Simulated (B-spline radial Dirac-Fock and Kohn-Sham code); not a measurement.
**Binding energies of Fe⁶⁺**

System: the Fe⁶⁺ ion in the configuration [Ar] 3d2, inside a Watson sphere of charge -6 and radius 2.4 Å (a model of the Madelung potential; inside it an electron's potential energy is raised by 36.0 eV); nuclear rms radius 3.7377 fm (A = 56).

Input of the calculation (task.json; shells as n, l, electrons):

```json
{"items": [{
  "Z": 26,
  "q": 6,
  "cfg": [[1, 0, 2], [2, 0, 2], [2, 1, 6], [3, 0, 2], [3, 1, 6], [3, 2, 2]],
  "A": 56,
  "rrms": 3.7377,
  "watson": [-6, 2.4],
  "do": ["binding"]
}]}
```

Launch: `python xray_run.py task.json out`

Model: multi-electron Dirac-Fock with separately optimised hole states, Breit and Lamb-shift corrections added in first order. Program: a radial B-spline solver. Correlation and solid-state effects are left out. Energies are counted from the vacuum level.

All terms are in eV, carry their sign (relaxation lowers the binding energy) and add up to the binding energy; ⟨r⟩ is the mean radius of the orbital in the initial state.

```
subshell  −ε (Koopmans)  relaxation  Breit    QED  binding energy  ⟨r⟩ (bohr)
       K         7259.1      -34.01  -7.81  -3.59          7213.7       0.058
      L1          966.6      -11.23  -0.52  -0.36           954.5       0.265
      L2          840.4      -12.81  -0.88   0.05           826.8       0.233
      L3          827.8      -12.62  -0.56   0.02           814.6       0.235
      M1          187.4       -1.66  -0.06  -0.06           185.6       0.772
      M2          145.7       -1.65  -0.11   0.01           144.0       0.793
      M3          143.9       -1.61  -0.06   0.00           142.2       0.799
    M4,5          87.75       -1.52   0.01   0.01           86.24       0.820
```

For the deepest level, K (1s), the Breit terms make up -0.108 % of the binding energy, QED -0.050 % and orbital relaxation -0.471 %.

Spin-orbit splittings: 2p 12.19 eV, 3p 1.78 eV.
